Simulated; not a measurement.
Values are calculated unless marked as measured or tabulated.
The neodymium ion Nd2+, configuration [Xe] 4f3.75 5f0.25 (fractional occupations, a model configuration).

Code: a radial shooting solver on a logarithmic mesh with Libxc functionals. Model: Dirac Kohn-Sham, PBEsol, spin-unpolarised, spherical densities, finite nucleus; open shells fill j = l - 1/2 first; Fermi nuclear charge, rms radius 4.9123 fm.

Energy parts (eV):
part                      energy
total                 -261913.74
kinetic                282406.23
electron-nucleus      -639129.31
Hartree                100772.58
exchange-correlation    -5963.24

Orbitals (lengths in bohr, moments of r in powers of bohr; <r^-3> diverges for s and p1/2; r(max) is where P^2 peaks):
orbital  occ.  eigenvalue (eV)   <r^-3>      <r^4>      <r^2>   r(max)
1s1/2       2        -43353.77        -  1.528e-06  0.0007604  0.01510
2s1/2       2        -7022.612        -  0.0002483    0.01198  0.08568
2p1/2       2        -6645.817        -  0.0001552   0.008754  0.06509
2p3/2       4        -6126.113     7947  0.0001968    0.01001  0.07054
3s1/2       2        -1535.627        -   0.009948    0.08103   0.2441
3p1/2       2        -1374.560        -   0.009178    0.07603   0.2309
3p3/2       4        -1270.836     1632    0.01097    0.08340   0.2426
3d3/2       4        -989.9400    270.1   0.008227    0.06763   0.1941
3d5/2       6        -967.5101    243.8   0.008697    0.06971   0.1974
4s1/2       2        -317.7217        -     0.2527     0.4165   0.5656
4p1/2       2        -256.9326        -     0.2938     0.4428   0.5729
4p3/2       4        -234.3784    355.7     0.3506     0.4836   0.5981
4d3/2       4        -134.4079    49.08     0.5326     0.5708   0.6140
4d5/2       6        -130.4214    43.81     0.5641     0.5873   0.6223
4f5/2    3.75         -17.3599    5.163      6.103      1.458   0.6583
4f7/2       0         -16.9387    4.995      6.509      1.500   0.6634
5s1/2       2         -55.5627        -      8.519      2.406    1.317
5p1/2       2         -39.1503        -      14.10      3.042    1.442
5p3/2       4         -36.0040    49.16      17.20      3.360    1.513
5d3/2       0         -15.0805    3.509      88.31      7.193    2.028
5d5/2       0         -14.8010    3.107      94.11      7.428    2.061
5f5/2    0.25          -4.9829  0.07677       4190      53.44    6.411
5f7/2       0          -4.9768  0.07807       4219      53.65    6.424
6s1/2       0         -14.1948        -      319.7      14.80    3.280

The highest occupied level is 5f5/2 at -4.983 eV. The configuration is held as typed, so some empty levels lie below it. The electron density at the nucleus is 4.53e+05 e/bohr^3. Summed over all electrons, <r^2> = 54.04 bohr^2, which gives a Langevin (diamagnetic) susceptibility term of -42.8 x 10^-6 cm^3/mol.

Time and hardware: the calculation behind this took 0.19 s of wall time on one thread (processor not recorded).
